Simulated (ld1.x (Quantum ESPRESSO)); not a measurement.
## PBE ultrasoft dataset for Sc (Z = 21), scalar-relativistic all-electron reference.

The input file (ld1.x (Quantum ESPRESSO) 7.5):

```
&input
   title='Sc', zed=21., rel=1, dft='PBE', iswitch=3,
   config='[Ar] 3d1 4s0 4p0',
   nld=3, rlderiv=2.25, eminld=-7.0, emaxld=5.0, deld=0.02
 /
 &inputp
   pseudotype=3, tm=.true., lloc=-1, rcloc=1.50,
   nlcc=.false.,
   file_pseudopw='Sc.UPF', file_wfcaegen='ae.wfc', file_wfcncgen='nc.wfc', file_beta='beta', file_chi='chi', file_wfcusgen='us.wfc'
 /
6
3S  1  0   2.00   0.00  1.40  1.55  0.0
4S  2  0   0.00   0.00  1.40  1.55  0.0
3P  2  1   6.00   0.00  1.70  2.05  0.0
4P  3  1   0.00   0.00  1.70  2.05  0.0
3D  3  2   1.00   0.00  1.50  1.95  0.0
3D  3  2   0.00   1.00  1.50  1.95  0.0
 &test
   configts(1)='3s2 3p6 3d1 4s0 4p0'
 /
```

Command:

```bash
ld1.x < Sc.in > Sc.out
```

Output (shortened: banner, matrices, multipoles, cross overlaps and the repeated all-electron block are left out):

```
Program LD1 v.7.5
     --------------------------- All-electron run ----------------------------

     Sc
     scalar relativistic calculation

     atomic number is 21.00
     dft =PBE   lsd =0 sic =0 latt =0  beta=0.20 tr2=1.0E-14
     Exchange-correlation= PBE
                           (   1   4   3   4   0   0   0)
     mesh =1173 r(mesh) = 100.03074 a.u. xmin = -7.00 dx = 0.01250
     1 Ry =  13.60569312 eV, c = 137.03599908

     n l     nl                  e(Ry)          e(Ha)          e(eV)
     1 0     1S 1( 2.00)      -324.3499      -162.1750     -4413.0055
     2 0     2S 1( 2.00)       -35.9993       -17.9996      -489.7949
     2 1     2P 1( 6.00)       -29.6750       -14.8375      -403.7489
     3 0     3S 1( 2.00)        -5.1744        -2.5872       -70.4019
     3 1     3P 1( 6.00)        -3.5979        -1.7989       -48.9515
     3 2     3D 1( 1.00)        -1.3165        -0.6583       -17.9120
     4 0     4S 1( 0.00)        -1.1679        -0.5839       -15.8898
     4 1     4P 1( 0.00)        -0.8636        -0.4318       -11.7501

     final scf error:  7.6E-15 reached in  21 iterations

     Etot =   -1526.669560 Ry,    -763.334780 Ha,  -20771.397535 eV

     Ekin =    1538.318665 Ry,     769.159333 Ha,   20929.891683 eV
     Encl =   -3605.262111 Ry,   -1802.631056 Ha,  -49052.089915 eV
     Eh   =     617.388729 Ry,     308.694364 Ha,    8400.001581 eV
     Exc  =     -77.114843 Ry,     -38.557421 Ha,   -1049.200884 eV

     normalization and overlap integrals

     s(1S/1S) =  1.000000  <r> =   0.0730  <r2> =    0.0072  r(max) =   0.0476
     s(2S/2S) =  1.000000  <r> =   0.3435  <r2> =    0.1396  r(max) =   0.2845
     s(2P/2P) =  1.000000  <r> =   0.3076  <r2> =    0.1169  r(max) =   0.2329
     s(3S/3S) =  1.000000  <r> =   1.0734  <r2> =    1.3282  r(max) =   0.9213
     s(3P/3P) =  1.000000  <r> =   1.1628  <r2> =    1.5897  r(max) =   0.9685
     s(3D/3D) =  1.000000  <r> =   1.5730  <r2> =    3.1451  r(max) =   1.0838
     s(4S/4S) =  1.000000  <r> =   3.0725  <r2> =   10.6484  r(max) =   2.7332
     s(4P/4P) =  1.000000  <r> =   3.6053  <r2> =   14.7114  r(max) =   3.2155

     ------------------------ End of All-electron run ------------------------

     --------------------- Generating US pseudopotential ---------------------

      Generating local potential from pseudized AE potential:
      Matching radius rcloc =   1.5000

      Local pseudo, rcloc= 1.500 Estimated cut-off energy=    10.48 Ry

      Wfc   3S  rcut= 1.392  Using Troullier-Martins method
      Wfc-us  3S rcutus= 1.538  Estimated cut-off energy=    22.07 Ry

      Wfc   4S  rcut= 1.392  Using Troullier-Martins method
      Wfc-us  4S rcutus= 1.538  Estimated cut-off energy=    43.00 Ry

      Wfc   3P  rcut= 1.700  Using Troullier-Martins method
      Wfc-us  3P rcutus= 2.025  Estimated cut-off energy=    20.76 Ry

      Wfc   4P  rcut= 1.700  Using Troullier-Martins method
      Wfc-us  4P rcutus= 2.025  Estimated cut-off energy=    39.55 Ry

      Wfc   3D  rcut= 1.500  Using Troullier-Martins method
      Wfc-us  3D rcutus= 1.926  Estimated cut-off energy=    31.03 Ry

      Wfc   3D  rcut= 1.500  Using Troullier-Martins method
      Wfc-us  3D rcutus= 1.926  Estimated cut-off energy=    57.09 Ry

     ------------------- End of pseudopotential generation -------------------

     Computing logarithmic derivative in   2.25184
     Computing logarithmic derivative in   2.25184
     Computing the partial wave expansion
     R is outside the sphere for l=    0 j= 0.00
     R is outside the sphere for l=    0 j= 0.00
     R is outside the sphere for l=    1 j= 0.00
     R is outside the sphere for l=    1 j= 0.00
     R is outside the sphere for l=    2 j= 0.00
     R is outside the sphere for l=    2 j= 0.00

     ---------------------- Testing the pseudopotential ----------------------

     Sc
     scalar relativistic calculation

     atomic number is 21.00   valence charge is 11.00
     dft =PBE   lsd =0 sic =0 latt =0  beta=0.20 tr2=1.0E-14
     mesh =1173 r(mesh) = 100.03074 xmin = -7.00 dx = 0.01250

     n l     nl             e AE (Ry)        e PS (Ry)    De AE-PS (Ry)
     1 0     3S   1( 2.00)       -5.17445       -5.17445       -0.00000
     2 1     3P   1( 6.00)       -3.59787       -3.59787       -0.00000
     3 2     3D   1( 1.00)       -1.31651       -1.31651        0.00000
     2 0     4S   1( 0.00)       -1.16788       -1.03196       -0.13592  !
     3 1     4P   1( 0.00)       -0.86361       -0.79424       -0.06938  !

     eps = 7.1E-16  iter =  9

     Etot =   -1526.669560 Ry,    -763.334780 Ha,  -20771.397535 eV
     Etotps =   -91.721496 Ry,     -45.860748 Ha,   -1247.934521 eV

     Ekin =      22.337492 Ry,      11.168746 Ha,     303.917055 eV
     Encl =    -177.321429 Ry,     -88.660715 Ha,   -2412.580951 eV
     Ehrt =      61.808579 Ry,      30.904289 Ha,     840.948557 eV
     Ecxc =     -11.210784 Ry,      -5.605392 Ha,    -152.530483 eV
     Epseu=      12.664647 Ry,       6.332324 Ha,     172.311302 eV

     ---------------------- End of pseudopotential test ----------------------
```

A Bessel basis up to 400 Ry misses an occupied level by 1.16 Ry, so cutoffs and ghosts were not judged. Its overlap operator is not positive definite in a basis up to 400 Ry (lowest eigenvalue p -4.19), so the file is unfit for use: the generalised eigenproblem breaks down once the basis is large enough, and its test numbers describe a broken file.

Generation and configuration tests took about 2.2 s on one core of a shared server CPU.
